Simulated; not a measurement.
The lawrencium ion Lr6+, 97 electrons, occupied as [Rn] 5f11. Calculated with a radial shooting solver on a logarithmic mesh with Libxc functionals: scalar-relativistic Kohn-Sham, PBEsol, spin-polarised, spherical densities, finite nucleus; open shells are filled with parallel spins first (spin-orbit coupling, left out, can overturn this in heavy ions); Fermi nuclear charge, rms radius 5.95 fm (estimated from 0.836 A^(1/3) + 0.57 fm).

Radial electron density D(r) = 4 pi r^2 rho(r):

```
   r/bohr * D(r) (the largest magnitude, 206, reaches the edge; | marks zero)
 0.001787 |                   *
 0.002384 |                         *
 0.003179 |                               *
  0.00424 |                                    *
 0.005656 |                                        *
 0.007543 |                                        *
  0.01006 |                                     *
  0.01342 |                                   *
   0.0179 |                                     *
  0.02387 |                                             *
  0.03184 |                                                      *
  0.04246 |                                                     *
  0.05709 |                                            *
  0.07614 |                                               *
   0.1016 |                                                      *
   0.1355 |                                            *
   0.1807 |                                   *
    0.241 |                                         *
   0.3214 |                             *
   0.4286 |               *
   0.5717 |              *
   0.7625 |          *
    1.017 |      *
    1.356 |  *
    1.809 |*
    2.413 *
    3.218 *
    4.293 *
```

D(r) has 5 maxima, at r = 0.00669, 0.0356, 0.102, 0.243, 0.541 bohr, and minima at 0.0143, 0.0633, 0.176, 0.495 bohr, inside which lie 1.80, 10.70, 30.33, 63.69 electrons.

Cost: the run behind this took 0.32 s (wall time) on one thread (processor not recorded).
